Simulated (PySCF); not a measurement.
**Removing the step error of a finite difference**

System: H$_{3}$InO, singlet, geometry from GFN2-xTB (such geometries of metal compounds can be far from the true shape) (core potentials on In). Level: B3LYP/def2-SVP, polarisability (PySCF). Sums are taken with unrounded values, so a last digit can differ.

Second differences of the energy in a field along z gave a polarisability along z of 35.965 bohr³ at step 0.02 and 36.809 bohr³ at step 0.05 (atomic units).

**Question.** Extrapolate to zero step.

**Answer.** The leading error of a symmetric difference goes as h², so A(h) = A0 + c h². Then c = (36.809 - (35.965))/(0.05² - 0.02²) = 402 (atomic units) and A0 = 35.965 - c × 0.02² = 35.804 bohr³. The analytic value from the same program and level is 35.815 bohr³: the smaller step missed it by 0.149, the extrapolation by -0.012.
